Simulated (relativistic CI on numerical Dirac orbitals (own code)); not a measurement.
# Radial parameters of Es V

Method of calculation: Dirac-Coulomb-Breit CI, separate exchange-only KLI orbitals for each configuration, model QED (radiative potential, 1s self-energy scaled to tabulated hydrogen-like ionisation energies), valence Slater integrals scaled by 0.85, P86 correlation energy added to each configuration (own radial code, finite nucleus).

Slater integrals F^k, G^k are unscaled and averaged over j, outside the closed core [Xe] 4f14 5d10; ζ comes from projecting the Hamiltonian with its Breit term on Σ l·s of the shell.

- 5f9 6s2 6p6: F^2(5f,5f) = 94446, F^4(5f,5f) = 61942, F^6(5f,5f) = 45577, ζ(5f) = 4190.7 cm⁻¹; <r>(5f) = 1.057, <r^2>(5f) = 1.33 (bohr units).
- 5f8 6s2 6p6 7s: F^2(5f,5f) = 97523, F^4(5f,5f) = 64204, F^6(5f,5f) = 47334, ζ(5f) = 4417.2, G^3(5f,7s) = 5604.4 cm⁻¹; <r>(5f) = 1.029, <r^2>(5f) = 1.251, <r>(7s) = 2.738, <r^2>(7s) = 8.298 (bohr units).
- 5f11 6s2 6p4: F^2(5f,5f) = 91142, F^4(5f,5f) = 59543, F^6(5f,5f) = 43723, ζ(5f) = 3735.9, F^2(6p,6p) = 69671, F^2(5f,6p) = 64437, G^2(5f,6p) = 41951, G^4(5f,6p) = 31141, ζ(6p) = 83105 cm⁻¹; <r>(5f) = 1.09, <r^2>(5f) = 1.424, <r>(6p) = 1.539, <r^2>(6p) = 2.66 (bohr units).

Averages of the first 7 configurations, taken without configuration mixing, which lowers the lowest level and can move excited configurations by several eV; other configurations of the list can lie among them:

```tsv
Configuration	Parity	States	Average energy above the lowest level (eV)
5f9 6s2 6p6	odd	2002	7.4
5f8 6s2 6p6 7s	even	6006	25.6
5f11 6s2 6p4	odd	5460	49.4
5f10 6s2 6p5	odd	6006	27.9
5f8 6s2 6p6 8s	even	6006	43.3
5f11 6p6	odd	364	124.2
5f10 6s 6p6	even	2002	65.3
```

Run time: the run behind this took 2.9 s of wall time on one thread (processor not recorded).
